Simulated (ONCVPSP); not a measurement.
**gadolinium: excitation energies, all-electron against ONCV**

- Element: gadolinium (Gd)
- Generator: ONCVPSP 4.0.1
- Type: optimised norm-conserving Vanderbilt (ONCV)
- Functional: LDA (Perdew-Zunger)
- Relativity: scalar-relativistic
- Frozen core: [Kr] 4d10 5s2
- Valence charge: 16
- Reference configuration: 4f7 5p6 5d1 6s2
- Partial waves: 6s: rc 3.10 bohr, ncon 3, nbas 6, qcut 1.9 1/bohr, 3 projectors, debl 0.8 Ha; 5p: rc 2.35 bohr, ncon 4, nbas 8, qcut 6.5 1/bohr, 3 projectors, debl 2.1 Ha; 5d: rc 3.15 bohr, ncon 4, nbas 9, qcut 4.5 1/bohr, 2 projectors, debl 1.7 Ha; 4f: rc 1.40 bohr, ncon 3, nbas 7, qcut 14.1 1/bohr, local
- Local potential: the f channel
- Core correction: Teter function, fcfact 6, rcfact 1.65

Energies are relative to the spin-unpolarised reference configuration 4f7 5p6 5d1 6s2; without spin polarisation the order of configurations can differ from experiment. Not all tests gave a result: 1 of 4 tests not solved or not reliable.

| valence configuration | charge | ΔE all-electron (eV) | error AE − PS (meV) |
| --- | --- | --- | --- |
| 4f7 5p6 5d1 6s1 | +1 | 6.856 | -2.6 |
| 4f7 5p6 5d1 6s0 | +2 | 19.233 | -9.0 |
| 4f7 5p6 5d1 6s0 6p2 | 0 | 6.101 | -11 |

Levels in the configuration 4f7 5p6 5d1 6s0:

```json
{"level": "4f", "all-electron (eV)": "-22.789", "pseudo (eV)": "-22.504"}
{"level": "5p", "all-electron (eV)": "-41.183", "pseudo (eV)": "-41.054"}
{"level": "5d", "all-electron (eV)": "-15.408", "pseudo (eV)": "-15.372"}
```

Note: ghosts flagged at negative energy: s at -329.2 eV, s at -33.0 eV; GHOST(+) flagged for p at 10.4 eV, d at 56.2 eV, s at 541.4 eV. A true bound ghost makes a file unfit for plane-wave use.

The ONCVPSP run behind this took 7.4 s (wall time) on one thread (processor not recorded).
